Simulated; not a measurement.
Reactions of `CCC(O)(O)F`.

Gas-phase electronic energies from the program, PBE0-D4/def2-TZVP geometries. CCSD(T)/CBS is the MP2 limit (def2-TZVPP, def2-QZVPP) plus CCSD(T) − MP2 in def2-TZVPP, frozen cores. DFT in def2-TZVPP. def2 core potentials past Kr. For As, Sn outer-core shells are correlated without core-valence functions, which leaves a few kJ/mol of doubt a bond. Scalar relativity is left out up to krypton. One conformer a species, not always the lowest.

```json
{"reaction": "`CCC(O)(O)F` + `[SH][Sn][Cl]` → `C[S][Sn][Cl]` + `CC(O)(O)F`", "CCSD(T)/CBS(def2) (kcal/mol)": "1.7"}
{"reaction": "`CCC(O)(O)F` + `C[Si](O)(F)F` → `CCO[Si](C)(F)F` + `OC(O)F`", "CCSD(T)/CBS(def2) (kcal/mol)": "?"}
{"reaction": "`CCC(O)(O)F` + `FCS` → `CSCF` + `CC(O)(O)F`", "CCSD(T)/CBS(def2) (kcal/mol)": "-1.1"}
{"reaction": "`CCC(O)(O)F` + `[SiH3][AsH2]` → `CC[AsH][SiH3]` + `OC(O)F`", "CCSD(T)/CBS(def2) (kcal/mol)": "4.6"}
```

Task: Fill in the missing values. (An estimate is asked.)

Result: the program gave: `CCC(O)(O)F` + `C[Si](O)(F)F` → `CCO[Si](C)(F)F` + `OC(O)F`: +16.6 kcal/mol.

Largest T1 diagnostic: 0.015, for `C[S][Sn][Cl]`.

Wall times of runs on species here: PBE0-D4/def2-TZVP vibrational analysis (7 runs), 34 s to 3.4 min each. They ran on 2 to 4 threads of various AMD EPYC and Arm Neoverse processors (where recorded). Some shared hosts; development build.
